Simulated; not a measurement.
# Nudged elastic band run: BBrH4O

The input (input.yaml):

```yaml
crystal:
  periodic: [false, false, false]
  atoms:
    - { symbol: B, position_ang: [-0.130634, -0.484268, -0.026273] }
    - { symbol: O, position_ang: [-0.489399, 0.161299, 1.098166] }
    - { symbol: H, position_ang: [-1.118281, -0.303478, 1.64661] }
    - { symbol: H, position_ang: [0.655419, 0.064403, -0.741736] }
    - { symbol: H, position_ang: [-0.59333, -1.564641, -0.275019] }
    - { symbol: Br, position_ang: [0.730339, 3.237646, 1.850865] }
    - { symbol: H, position_ang: [0.194185, 1.944739, 1.587185] }
basis:
  gaussian: { orbitals: def2-SVP }
hamiltonian:
  xc: { name: BHLYP }
  dispersion: d4
neb:
  order_check: false
  images: 7
  f_tol: 0.05
  max_iterations: 60
  final_atoms:
    - { symbol: B, position_ang: [0.00739635, 0.36732629, 0.05233657] }
    - { symbol: O, position_ang: [-0.16129753, -0.10184232, 1.60570347] }
    - { symbol: H, position_ang: [-1.04096527, 0.13983789, 1.91199191] }
    - { symbol: H, position_ang: [1.13580675, 0.07255683, -0.21778219] }
    - { symbol: H, position_ang: [-0.89214931, -0.18487333, -0.51328588] }
    - { symbol: Br, position_ang: [-0.25940491, 2.36641039, 0.15288502] }
    - { symbol: H, position_ang: [0.45891291, 0.39628425, 2.14794909] }
  initial_path:
    images:
      - { positions_ang: [[-0.130634, -0.484268, -0.026273], [-0.489399, 0.161299, 1.098166], [-1.118281, -0.303478, 1.64661], [0.655419, 0.064403, -0.741736], [-0.59333, -1.564641, -0.275019], [0.730339, 3.237646, 1.850865], [0.194185, 1.944739, 1.587185]] }
      - { positions_ang: [[-0.08015712, -0.37723507, -0.00690803], [-0.39333955, 0.14164313, 1.27282714], [-1.09996578, -0.27129505, 1.75049824], [0.78061943, 0.02352411, -0.66521136], [-0.66859243, -1.20023467, -0.36683137], [0.57544805, 2.9816441, 1.54281481], [0.13428639, 1.75765344, 1.61260858]] }
      - { positions_ang: [[-0.02968023, -0.27020214, 0.01245693], [-0.2972801, 0.12198726, 1.44748828], [-1.08165056, -0.23911209, 1.85438647], [0.90581986, -0.01735478, -0.58868672], [-0.74385486, -0.83582834, -0.45864375], [0.42055711, 2.7256422, 1.23476463], [0.07438778, 1.57056789, 1.63803215]] }
      - { positions_ang: [[0.02079665, -0.1631692, 0.0318219], [-0.20122065, 0.10233139, 1.62214942], [-1.06333534, -0.20692914, 1.95827471], [1.03102029, -0.05823368, -0.51216207], [-0.81911729, -0.47142201, -0.55045612], [0.26566616, 2.4696403, 0.92671444], [0.01448918, 1.38348233, 1.66345573]] }
      - { positions_ang: [[0.07127353, -0.05613627, 0.05118687], [-0.10516119, 0.08267552, 1.79681056], [-1.04502012, -0.17474618, 2.06216295], [1.15622071, -0.09911257, -0.43563743], [-0.89437972, -0.10701567, -0.64226849], [0.11077522, 2.2136384, 0.61866426], [-0.04540943, 1.19639677, 1.6888793]] }
      - { positions_ang: [[0.05530423, 0.04972937, 0.05147429], [-0.11919528, 0.03654606, 1.74903379], [-1.0440064, -0.09610016, 2.02462019], [1.15111722, -0.05619522, -0.38117362], [-0.89382212, -0.12648009, -0.61002284], [0.01823019, 2.2518314, 0.50221945], [0.08067115, 0.99636864, 1.80364675]] }
      - { positions_ang: [[0.03933494, 0.15559501, 0.05176172], [-0.13322936, -0.0095834, 1.70125702], [-1.04299269, -0.01745414, 1.98707743], [1.14601373, -0.01327787, -0.32670981], [-0.89326452, -0.1459445, -0.57777719], [-0.07431484, 2.2900244, 0.38577464], [0.20675174, 0.79634051, 1.9184142]] }
      - { positions_ang: [[0.02336564, 0.26146065, 0.05204915], [-0.14726345, -0.05571286, 1.65348024], [-1.04197898, 0.06119188, 1.94953467], [1.14091024, 0.02963948, -0.272246], [-0.89270691, -0.16540892, -0.54553154], [-0.16685988, 2.3282174, 0.26932983], [0.33283233, 0.59631238, 2.03318164]] }
      - { positions_ang: [[0.00739635, 0.36732629, 0.05233657], [-0.16129753, -0.10184232, 1.60570347], [-1.04096527, 0.13983789, 1.91199191], [1.13580675, 0.07255683, -0.21778219], [-0.89214931, -0.18487333, -0.51328588], [-0.25940491, 2.36641039, 0.15288502], [0.45891291, 0.39628425, 2.14794909]] }
```

Run as:

```bash
$ dft run input.yaml --threads 1 --pin off --max-ram 2048MiB --backend cpu --events-out ev --progress --plain --runs-dir out
```

Output, in part (warnings, iteration lines, the closing report on the highest movable image, with atoms numbered from 0):

```
NEB end point (image 0): max|allowed force component| = 2.059e-2 eV/Å (the criterion of neb.relax_end_points is 1.000e-2)
NEB end point (image 8): max|allowed force component| = 2.043e-2 eV/Å (the criterion of neb.relax_end_points is 1.000e-2)
NEB iter   1: max|band force component| = 6.926e0 eV/Å  barrier→ = 2.6609 eV  barrier← = 2.4753 eV  Δτ_max = 0.2000 Å  (218 SCF iters)
NEB iter   2: max|band force component| = 3.341e0 eV/Å  barrier→ = 1.2804 eV  barrier← = 1.0947 eV  Δτ_max = 0.1974 Å  (204 SCF iters)
NEB iter   3: max|band force component| = 1.818e0 eV/Å  barrier→ = 1.1469 eV  barrier← = 0.9613 eV  Δτ_max = 0.1983 Å  (207 SCF iters)
NEB iter   4: max|band force component| = 1.583e0 eV/Å  barrier→ = 1.0405 eV  barrier← = 0.8549 eV  Δτ_max = 0.1966 Å  (215 SCF iters)
NEB iter   5: max|band force component| = 1.708e0 eV/Å  barrier→ = 1.1714 eV  barrier← = 0.9858 eV  Δτ_max = 0.0414 Å  (212 SCF iters)
NEB iter   6: max|band force component| = 1.422e0 eV/Å  barrier→ = 1.1370 eV  barrier← = 0.9514 eV  Δτ_max = 0.1020 Å  (206 SCF iters)
NEB iter   7: max|band force component| = 9.329e-1 eV/Å  barrier→ = 1.0859 eV  barrier← = 0.9002 eV  Δτ_max = 0.0997 Å  (212 SCF iters)
NEB iter   8: max|band force component| = 8.898e-1 eV/Å  barrier→ = 1.0749 eV  barrier← = 0.8893 eV  Δτ_max = 0.0998 Å  (204 SCF iters)
NEB iter   9: max|band force component| = 6.020e-1 eV/Å  barrier→ = 0.9875 eV  barrier← = 0.8019 eV  Δτ_max = 0.1004 Å  (206 SCF iters)
NEB iter  10: max|band force component| = 7.447e-1 eV/Å  barrier→ = 0.8651 eV  barrier← = 0.6795 eV  Δτ_max = 0.0504 Å  (204 SCF iters)
NEB iter  11: max|band force component| = 5.134e-1 eV/Å  barrier→ = 0.7495 eV  barrier← = 0.5639 eV  Δτ_max = 0.0501 Å  (212 SCF iters)
NEB iter  12: max|band force component| = 9.305e-1 eV/Å  barrier→ = 0.7127 eV  barrier← = 0.5271 eV  CI = image 5  Δτ_max = 0.0992 Å  (213 SCF iters)
NEB iter  13: max|band force component| = 9.983e-1 eV/Å  barrier→ = 0.7691 eV  barrier← = 0.5835 eV  CI = image 5  Δτ_max = 0.1833 Å  (206 SCF iters)
NEB iter  14: max|band force component| = 1.684e0 eV/Å  barrier→ = 1.0491 eV  barrier← = 0.8635 eV  CI = image 5  Δτ_max = 0.0926 Å  (216 SCF iters)
NEB iter  15: max|band force component| = 1.204e0 eV/Å  barrier→ = 1.0992 eV  barrier← = 0.9135 eV  CI = image 5  Δτ_max = 0.1852 Å  (208 SCF iters)
NEB iter  16: max|band force component| = 7.919e-1 eV/Å  barrier→ = 1.0363 eV  barrier← = 0.8507 eV  CI = image 5  Δτ_max = 0.0503 Å  (209 SCF iters)
NEB iter  17: max|band force component| = 1.564e-1 eV/Å  barrier→ = 1.0283 eV  barrier← = 0.8427 eV  CI = image 5  Δτ_max = 0.1866 Å  (200 SCF iters)
NEB iter  18: max|band force component| = 3.079e0 eV/Å  barrier→ = 1.0343 eV  barrier← = 0.8487 eV  CI = image 5  Δτ_max = 0.0928 Å  (204 SCF iters)
NEB iter  19: max|band force component| = 1.378e0 eV/Å  barrier→ = 1.0249 eV  barrier← = 0.8393 eV  CI = image 5  Δτ_max = 0.1869 Å  (215 SCF iters)
NEB iter  20: max|band force component| = 5.250e-1 eV/Å  barrier→ = 1.0248 eV  barrier← = 0.8392 eV  CI = image 5  Δτ_max = 0.1113 Å  (182 SCF iters)
NEB iter  21: max|band force component| = 1.673e-1 eV/Å  barrier→ = 1.0248 eV  barrier← = 0.8392 eV  CI = image 5  Δτ_max = 0.1281 Å  (178 SCF iters)
NEB iter  22: max|band force component| = 5.974e-2 eV/Å  barrier→ = 1.0248 eV  barrier← = 0.8391 eV  CI = image 5  Δτ_max = 0.0335 Å  (171 SCF iters)
NEB iter  23: max|band force component| = 4.251e-2 eV/Å  barrier→ = 1.0248 eV  barrier← = 0.8391 eV  CI = image 5  Δτ_max = 0.0000 Å  (338 SCF iters)
Total energy: -72822.65401536 eV, -2676.1831740969 hartree
Atom 0 at     0.027350     0.001817     0.154760 Å, force     0.001744     0.001750    -0.001723 eV/Å
Atom 1 at    -0.096367    -0.051764     1.611593 Å, force    -0.003479    -0.000397     0.001653 eV/Å
Atom 2 at    -0.996512    -0.215917     1.898663 Å, force     0.000991    -0.002280     0.000751 eV/Å
Atom 3 at     1.132116    -0.131087    -0.254327 Å, force    -0.000019    -0.000287    -0.000801 eV/Å
Atom 4 at    -0.963611    -0.202344    -0.473687 Å, force    -0.000785    -0.000836    -0.000532 eV/Å
Atom 5 at     0.093077     2.497587     0.585723 Å, force     0.000756    -0.000212    -0.001053 eV/Å
Atom 6 at     0.052246     1.157407     1.617073 Å, force     0.000792     0.002262     0.001706 eV/Å
Dipole moment:    -0.356388    -0.577915     0.353699 e Å
```

It converged. A vibrational analysis at the climbing image gives one clearly imaginary mode, 1248i cm⁻¹: a first-order saddle point. The orbitals stay closed-shell, which can raise the energy where a bond breaks towards radicals; this wasn't checked here.

Final band (atoms are numbered from 1 in the order of the input):

```tsv
image	path coordinate (Å)	energy (kcal/mol)	Br6–H7 (Å)	B1–Br6 (Å)	O2–H7 (Å)
0	0.00	0.0	1.42	4.26	1.97
1	0.63	0.2	1.42	4.14	1.99
2	1.26	0.9	1.42	3.90	2.06
3	1.89	1.8	1.42	3.56	2.14
4	2.52	5.9	1.43	3.02	1.87
5	3.15	23.6	1.69	2.53	1.22
6	3.66	9.7	2.10	2.14	0.99
7	4.17	4.8	2.63	2.02	0.96
8	4.68	4.3	2.89	2.02	0.96
```

The run took 7.4 min on 1 thread of Arm Neoverse V1, on a shared host, peak memory 0.16 GiB.
